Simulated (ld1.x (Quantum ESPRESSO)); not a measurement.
Pseudopotential generation for radium: ultrasoft, PBE, fully relativistic.

| Property | Result |
| --- | --- |
| Element | Ra (Z = 88) |
| Generator | ld1.x (Quantum ESPRESSO) 7.5 |
| Type | ultrasoft |
| Functional | PBE |
| Relativity | fully relativistic |
| Frozen core | [Xe] 4f14 5d10 6s2 |
| Valence charge | 8 |
| Reference configuration | 6p6 6d0 7s0 7p0 (charge +2) |
| Partial waves | 7s (bound, empty): rcut 3.10, rcutus 4.15 bohr; 7s channel at 0.1 Ry: rcut 3.10, rcutus 4.15 bohr; 6p (bound): rcut 2.85, rcutus 3.80 bohr; 7p (bound, empty): rcut 2.85, rcutus 3.80 bohr; 6d (bound, empty): rcut 2.70, rcutus 3.60 bohr; 6d channel at -0.45 Ry: rcut 2.70, rcutus 3.60 bohr |
| Local potential | all-electron potential smoothed inside 3.25 bohr (lloc = -1) |
| Core correction | Bessel-smoothed model core, default radius (core density twice the valence density) |
| Augmentation charge | built from norm-conserving waves at rcut, not smoothed further |

Open shells are filled in proportion to 2j + 1 (rel_dist='average').

All-electron outer shells of the reference configuration (PBE, scalar-relativistic, ld1.x):

| shell | level (eV) | outermost node (bohr) | outermost maximum (bohr) |
| --- | --- | --- | --- |
| 6s | -47.24 | 0.86 | 1.53 |
| 6p | -28.66 | 0.98 | 1.82 |
| 7s | -12.59 | 1.97 | 3.62 |
| 6d | -11.67 | 1.22 | 2.68 |
| 7p | -8.62 | 2.44 | 4.53 |

Results:

| Quantity | Value |
| --- | --- |
| Configuration tests | test run stopped at test 1 of 7 (negative rho) |
| Lowest eigenvalue of the overlap operator | -0.18 (p3/2 channel); it is negative, so in a basis up to 400 Ry S is not positive definite and the file is unfit for use |

A Bessel basis up to 400 Ry misses an occupied level by 1.15 Ry, so cutoffs and ghosts were not judged. Its overlap operator is not positive definite in a basis up to 400 Ry (lowest eigenvalue s -0.10, p3/2 -0.18), so the file is unfit for use: the generalised eigenproblem breaks down once the basis is large enough, and its test numbers describe a broken file. The potential misses its own reference levels by up to 10.3 eV, so it is not fit for use.

Generation and tests took about 1.5 s on one core of a shared server CPU.
